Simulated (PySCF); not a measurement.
# Nuclear repulsion and electron count by hand

System: CrO₃ (SMILES [O]=[Cr](=[O])=[O]), singlet, at a GFN2-xTB geometry (such geometries of metal compounds can be far from the true shape). Level: BHANDHLYP/6-31G** in PySCF. Sums are taken with unrounded values, so a last digit can differ.

Coordinates (Å):

```
atom         x         y         z
----  --------  --------  --------
Cr1    0.00000   0.00000   0.00000
O2    -1.07077  -1.11835  -0.13017
O3    -0.05729   1.24259  -0.93108
O4     1.12807  -0.12423   1.06125
```

Work out the nuclear repulsion energy and the numbers of alpha and beta electrons.

In atomic units each pair adds Z_i Z_j / r_ij, with r in bohr (1 bohr = 0.529177 Å).
| pair | r (Å) | r (bohr) | Z_i Z_j | term (Eh) |
|---|---|---|---|---|
| Cr1-O2 | 1.5538 | 2.9362 | 192 | 65.3905 |
| Cr1-O3 | 1.5538 | 2.9362 | 192 | 65.3905 |
| Cr1-O4 | 1.5538 | 2.9362 | 192 | 65.3905 |
| O2-O3 | 2.6912 | 5.0857 | 64 | 12.5844 |
| O2-O4 | 2.6912 | 5.0857 | 64 | 12.5844 |
| O3-O4 | 2.6912 | 5.0857 | 64 | 12.5844 |
The sum is 233.9248 Eh; PySCF gives 233.9248 Eh. The atomic numbers add up to 48, so at charge +0 there are 48 electrons; multiplicity 1 means 0 unpaired, so 24 alpha and 24 beta.
